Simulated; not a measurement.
Isolated molecules relaxed with PBE0-D4/def2-TZVP; ΔE leaves out vibrations. CBS: MP2 limit from def2 TZ/QZ plus the TZ coupled-cluster correction, frozen cores. DFT in def2-TZVPP. def2 core potentials past Kr. For W outer-core shells are correlated without core-valence functions, which leaves a few kJ/mol of doubt a bond. One conformer a species, not always the lowest.

Consider the substitution at a C–O bond: `C[O][W](=[O])([F])=[S]` + `C=C(O)C=N` → `C=C(C=N)OC` + `[O]=[W]([OH])([F])=[S]`.

CCSD(T)/CBS gives +38.1 kJ/mol.

Question: Another level gave +43.6 kJ/mol. Which?
A. revPBE-D4/def2-TZVPP
B. LDA (SPW92)/def2-TZVPP
C. SCS-MP2/def2-TZVPP
D. HF/def2-TZVPP

Answer: A. revPBE-D4 43.6, LDA (SPW92) 55.6, SCS-MP2/def2-TZVPP 38.7, HF/def2-TZVPP 34.4 kJ/mol.

Largest T1 diagnostic among the species: 0.023, so the coupled-cluster value is less sure than usual.

At CCSD(T), def2-SVP lies +6.8 kJ/mol from the extrapolated value and def2-TZVPP −0.1 kJ/mol. Leaving LDA and LC-ωPBE aside and taking each functional with its dispersion term where it has one, the values, not all of them listed here, spread over 10.7 kJ/mol, from ωB97M-V to PBE-D4. LDA lies +6.6 kJ/mol from PBE without D4. From BLYP to BHLYP (50 % exact exchange), in def2-TZVPP and without D4, ΔE moves by −6.4 kJ/mol.

CCSD(T)/CBS has its own doubt, a few kJ/mol and more with outer-core shells, so smaller differences from it don't rank the levels.

Wall times of runs on species here (6 to 13 atoms): revPBE-D4/def2-TZVPP single point (4 runs), 2.1 to 3.4 s each; LC-wPBE/def2-TZVPP single point (3 runs), 3.1 to 4.2 s each; wB97M-V/def2-TZVPP single point (4 runs), 12 to 20 s each; CCSD(T)/def2-TZVPP single point (4 runs), 2.8 to 11 min each. They ran on 2 to 4 threads of Arm Neoverse V1 or Arm Neoverse V2. The hosts were shared, and the program was a development build.
